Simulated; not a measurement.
A geometry optimisation was started from the structure below. C3H10Ga2 (intended: SMILES C[C@H]([GaH2])[CH2][GaH2]), all coordinates scaled by 1.20.

```xyz
15

C     -0.5965     1.6868     0.2604
C     -0.9454     0.0674    -0.4889
Ga    -1.3954    -1.5936     1.0799
C      0.5539    -0.3609    -1.4689
Ga     2.3452    -0.4264     0.0986
H     -1.3569     2.5933    -0.3978
H     -1.0320     1.7662     1.5193
H      0.6679     2.0607     0.1308
H     -1.9423     0.1259    -1.3699
H     -3.2797    -2.2710     1.2204
H     -0.6970    -1.4046     2.7879
H      0.4239    -1.5367    -2.0788
H      0.8384     0.5988    -2.3476
H      2.5695    -1.9670     1.1401
H      3.8463     0.6611    -0.0854
```
Charge 0, spin multiplicity 1.

Calculation: PBE0/def2-TZVP, restricted.

After 58 energy evaluations the energy has fallen by 228.2 kcal/mol and it rearranges. The two GaH2 groups join through two Ga–H–Ga bridges, with the new bonds Ga3–H14 (1.783 Å) and Ga5–H10 (1.781 Å). Other pairs newly counted as bonds against the start (all but Ga3–Ga5 are stretched bonds of the intended molecule shortening again) include C1–H6 (1.35 → 1.10 Å), C1–H7 (1.33 → 1.09 Å), C1–H8 (1.32 → 1.09 Å), C2–C4 (1.84 → 1.54 Å), C2–H9 (1.33 → 1.10 Å), Ga3–Ga5 (4.04 → 2.54 Å), Ga3–H10 (2.01 → 1.79 Å), Ga3–H11 (1.85 → 1.56 Å). The end point (C1): minimum.

Final geometry:
Distances (Å): C1–C2 1.522, C1–H6 1.096, C1–H7 1.094, C1–H8 1.094, C2–Ga3 2.007, C2–C4 1.542, C2–H9 1.096, Ga3–Ga5 2.540, Ga3–H10 1.790, Ga3–H11 1.560, Ga3–H14 1.783, C4–Ga5 1.990, C4–H12 1.093, C4–H13 1.095, Ga5–H10 1.781, Ga5–H14 1.791, Ga5–H15 1.557; angles (°): C2–C1–H6 111.1, C2–C1–H7 112.1, C2–C1–H8 111.5, H6–C1–H7 107.5, H6–C1–H8 107.0, H7–C1–H8 107.4, C1–C2–Ga3 116.7, C1–C2–C4 113.6, C1–C2–H9 108.9, Ga3–C2–C4 103.4, Ga3–C2–H9 105.0, C4–C2–H9 108.6, C2–Ga3–Ga5 75.6, C2–Ga3–H10 93.4, C2–Ga3–H11 144.1, C2–Ga3–H14 96.2, Ga5–Ga3–H10 44.5, Ga5–Ga3–H11 140.3, Ga5–Ga3–H14 44.8, H10–Ga3–H11 112.1, H10–Ga3–H14 81.0, H11–Ga3–H14 112.0, C2–C4–Ga5 105.1, C2–C4–H12 112.8, C2–C4–H13 110.4, Ga5–C4–H12 113.7, Ga5–C4–H13 107.8, H12–C4–H13 107.0, Ga3–Ga5–C4 75.3, Ga3–Ga5–H10 44.8, Ga3–Ga5–H14 44.6, Ga3–Ga5–H15 140.8, C4–Ga5–H10 96.3, C4–Ga5–H14 92.8, C4–Ga5–H15 143.9, H10–Ga5–H14 81.1, H10–Ga5–H15 112.0, H14–Ga5–H15 112.8, Ga3–H10–Ga5 90.7, Ga3–H14–Ga5 90.6.

On the way the run lingered on a plateau 9.99 kcal/mol above its end. Bonds are judged by distance (1.2 times the sum of covalent radii, 1.32 for bridging hydrogen, 1.5 where pieces are held stiffly; atoms across a flat four-ring of two O, N, S or halogen bridges, and doubly bridged s-block atoms, are not joined).
